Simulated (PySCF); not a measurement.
H₂Cl₂Si, charge +1, doublet, geometry from GFN2-xTB (a state made from the parent by changing its charge; the spin is typed, not shown lowest).

The PySCF input:
```python
from pyscf import gto, scf, dft

mol = gto.Mole()
mol.atom = '''
    Si   -0.025752   -0.649818    0.028474
    Cl    1.719951    0.296960    0.031048
    Cl   -1.691219    0.428031   -0.062817
    H    -0.093101   -1.563016    1.200824
    H    -0.034800   -1.664367   -1.059403
'''
mol.basis = 'def2-tzvp'
mol.charge = 1
mol.spin = 1
mol.verbose = 4
mol.build()

mf = dft.UKS(mol)
mf.xc = 'pbe0'
mf.grids.atom_grid = (99, 590)
mf.grids.prune = None
mf.kernel()
```

**Question.** What Mulliken (on the basis functions themselves) charges in atom order does PBE0/def2-TZVP in PySCF give?

**Answer.** Si1 0.39, Cl2 0.11, Cl3 0.11, H4 0.19, H5 0.19

**Question.** What is the computed nuclear repulsion energy (PBE0/def2-TZVP)?

**Answer.** 194.4461 Eh

**Question.** What is the computed <S^2> (PBE0/def2-TZVP)?

**Answer.** 0.759

These values belong to the state on which the SCF converged, which isn't shown to be the lowest.
